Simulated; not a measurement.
All-electron atom: Bk24+ in [Xe] 4f14 5d5. All-electron calculation, Dirac Kohn-Sham, BLYP, spin-unpolarised, spherical densities, finite nucleus; open shells fill j = l - 1/2 first; Fermi nuclear charge, rms radius 5.82 fm (estimated from 0.836 A^(1/3) + 0.57 fm). Program: a radial shooting solver on a logarithmic mesh with Libxc functionals.

Unscreened Slater integrals over Kohn-Sham orbitals (hartree). Large and small components are both included.

integral           value
F0(5d5/2,5d5/2)   1.2625
F2(5d5/2,5d5/2)  0.67119
F4(5d5/2,5d5/2)  0.46425
F0(5d5/2,5d3/2)   1.2778
F2(5d5/2,5d3/2)  0.67832
G2(5d5/2,5d3/2)  0.67556
G4(5d5/2,5d3/2)  0.46737
F0(5d5/2,5p3/2)   1.3087
F2(5d5/2,5p3/2)  0.69502
G1(5d5/2,5p3/2)  0.87898
G3(5d5/2,5p3/2)  0.56105
F0(5d5/2,5p1/2)   1.3626
G3(5d5/2,5p1/2)  0.51992
F0(5d3/2,5d3/2)   1.2941
F2(5d3/2,5d3/2)  0.68724
F0(5d3/2,5p3/2)   1.3266
F2(5d3/2,5p3/2)  0.70694
G1(5d3/2,5p3/2)  0.89722
G3(5d3/2,5p3/2)  0.57365
F0(5d3/2,5p1/2)   1.3840
G1(5d3/2,5p1/2)  0.86277
F0(5p3/2,5p3/2)   1.3628
F2(5p3/2,5p3/2)  0.73449
F0(5p3/2,5p1/2)   1.4267
G2(5p3/2,5p1/2)  0.71585
F0(5p1/2,5p1/2)   1.5069

Cost: the calculation behind this took 0.15 s (wall time) on one thread (processor not recorded).
